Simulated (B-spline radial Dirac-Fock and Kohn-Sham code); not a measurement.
X-ray scattering factor of Ds⁸⁸⁺

System: the Ds⁸⁸⁺ ion, [Ar] 3d4 (predicted ground configuration).

The computed values come from a B-spline atomic structure program: Dirac-Fock densities. f₀ is the Fourier transform of the spherical electron density, S the Waller-Hartree incoherent function, and s = sin θ/λ. The electron scattering factor follows from the Mott-Bethe formula f_e = 0.023934 Å⁻¹·(Z − f₀)/s².

```tsv
s (Å⁻¹)	f₀	S	f_e (Å)
0	22.000	0.000	–
0.08	21.991	0.009	329.125
0.09	21.989	0.011	260.056
0.11	21.984	0.016	174.097
0.13	21.977	0.022	124.659
0.15	21.970	0.030	93.641
0.18	21.957	0.043	65.038
0.21	21.941	0.059	47.791
0.24	21.923	0.076	36.598
0.29	21.888	0.111	25.076
0.34	21.846	0.153	18.252
0.39	21.798	0.200	13.879
0.46	21.720	0.278	9.985
0.54	21.615	0.381	7.254
0.63	21.478	0.514	5.338
0.74	21.285	0.703	3.877
0.86	21.043	0.937	2.879
1.01	20.696	1.269	2.095
1.19	20.221	1.718	1.517
1.39	19.627	2.269	1.120
1.63	18.836	2.987	0.821
1.9	17.871	3.841	0.611
2.23	16.623	4.911	0.449
```

f₀ starts at the number of electrons, 22. The sum of ⟨r²⟩ over the electrons is 0.1815 bohr². For an ion f_e diverges as s goes to zero, because of the net charge.
